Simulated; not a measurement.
```yaml
crystal:
  periodic: [false, false, false]
  atoms:
    - {symbol: Si, position_ang: [-0.116018, 1.728633, -0.272741]}
    - {symbol: C, position_ang: [-0.237402, 3.535244, -0.557179]}
    - {symbol: O, position_ang: [-1.564574, 0.918524, -0.522166]}
    - {symbol: Si, position_ang: [-1.562491, -0.743324, -0.287286]}
    - {symbol: C, position_ang: [-3.195182, -1.520238, -0.587635]}
    - {symbol: O, position_ang: [-0.996221, -0.971183, 1.276133]}
    - {symbol: Si, position_ang: [0.493845, -0.298768, 1.656210]}
    - {symbol: C, position_ang: [1.010230, -0.611331, 3.386856]}
    - {symbol: O, position_ang: [0.352295, 1.332915, 1.289631]}
    - {symbol: O, position_ang: [1.564468, -0.918668, 0.522023]}
    - {symbol: Si, position_ang: [1.184476, -0.686691, -1.096177]}
    - {symbol: C, position_ang: [2.422391, -1.403664, -2.242043]}
    - {symbol: O, position_ang: [0.996007, 0.971341, -1.276086]}
    - {symbol: O, position_ang: [-0.352300, -1.333070, -1.289545]}
    - {symbol: H, position_ang: [0.736010, 4.017906, -0.382708]}
    - {symbol: H, position_ang: [-0.975972, 3.982622, 0.124963]}
    - {symbol: H, position_ang: [-0.548663, 3.741355, -1.592339]}
    - {symbol: H, position_ang: [-3.500434, -1.379922, -1.635514]}
    - {symbol: H, position_ang: [-3.960500, -1.069704, 0.062149]}
    - {symbol: H, position_ang: [-3.151260, -2.599706, -0.378494]}
    - {symbol: H, position_ang: [0.286056, -0.172042, 4.089365]}
    - {symbol: H, position_ang: [1.997794, -0.165759, 3.579514]}
    - {symbol: H, position_ang: [1.071742, -1.692942, 3.579928]}
    - {symbol: H, position_ang: [3.408903, -0.944526, -2.077943]}
    - {symbol: H, position_ang: [2.125370, -1.228280, -3.287014]}
    - {symbol: H, position_ang: [2.511431, -2.488722, -2.081921]}
basis:
  gaussian: {orbitals: def2-TZVP}
magnetization: {spin_polarized: true, initial_magnetization: 2}
hamiltonian: {xc: pbe0, dispersion: d4}
scf: {omitted_lower_state_checks: [starts]}
output: {orbitals: {seedname: orbitals}}
```

```sh
$ dft run in.yaml --threads 4 --pin off --events-out ev --progress --plain --max-ram 6963MiB
```

Does this run fit into the memory that it is given?

No. It has 530 basis functions, and the program plans for 10 GiB where 7 GiB are given.

Time and hardware: the PBE0-D4/def2-TZVP single point behind this (26 atoms in its input) lasted 15 s of wall time on 4 threads of Arm Neoverse V2. The host was shared, and the program was a development build.
